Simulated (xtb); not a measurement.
C4H6F2 (SMILES C=C(F)[C@H](C)F), singlet, geometry from GFN2-xTB.

xtb was given this input:
```
$ xtb mol.xyz --gfn 2 --json

# file mol.xyz
12

C      1.66464376     0.07596798     0.76667042
C      0.67483047     0.39107029    -0.04264446
F      0.65355063     1.58505111    -0.68109376
C     -0.54017171    -0.42977971    -0.38046721
C     -1.79714813     0.13679934     0.27095397
F     -0.34428284    -1.72508535     0.04759314
H      1.67162151    -0.87393885     1.26621127
H      2.48420585     0.75004782     0.93582920
H     -0.65597881    -0.47869059    -1.47275106
H     -1.68395096     0.13171039     1.35261424
H     -1.95406054     1.15631962    -0.06958928
H     -2.65817333    -0.46948776     0.00211467
```

Give the partial charges in atom order at the level GFN2-xTB (xtb).

C1 -0.11, C2 0.16, F3 -0.23, C4 0.14, C5 -0.12, F6 -0.25, H7 0.08, H8 0.07, H9 0.06, H10 0.06, H11 0.06, H12 0.06

What dipole moment does GFN2-xTB give?

0.87 D
